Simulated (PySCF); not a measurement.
**Working with the constants of AtO⁺**

PBE constants of AtO⁺, ³Σ⁻ (triplet), unpaired electrons π ↑↑ (PySCF, scalar-relativistic core potentials, basis sets At def2-SVP with ECP60, O def2-SVP; masses 209.9871 and 15.9949 u):

| Property | Result |
| --- | --- |
| ωe | 694.5 cm⁻¹ |
| ωexe | 3.12 cm⁻¹ |
| Be | 0.29116 cm⁻¹ |
| αe | 0.00170 cm⁻¹ |
| D (centrifugal) | 2.05e-07 cm⁻¹ |

(1) Give the vibrational terms G(v) and spacings up to v = 6.

These are scalar-relativistic numbers at best; spin–orbit coupling would shift them, the dissociation energy most. The state is the lowest determinant that a PBE0 search found; another state may lie lower at other levels.

Results:

(1) G(v) = ωe(v+½) − ωexe(v+½)².

```
v  G(v) (cm⁻¹)  G(v) − G(v−1)  Bv (cm⁻¹)
0        346.5                    0.2903
1       1034.7          688.3     0.2886
2       1716.8          682.0     0.2869
3       2392.5          675.8     0.2852
4       3062.1          669.5     0.2835
5       3725.4          663.3     0.2818
6       4382.4          657.1     0.2801
```
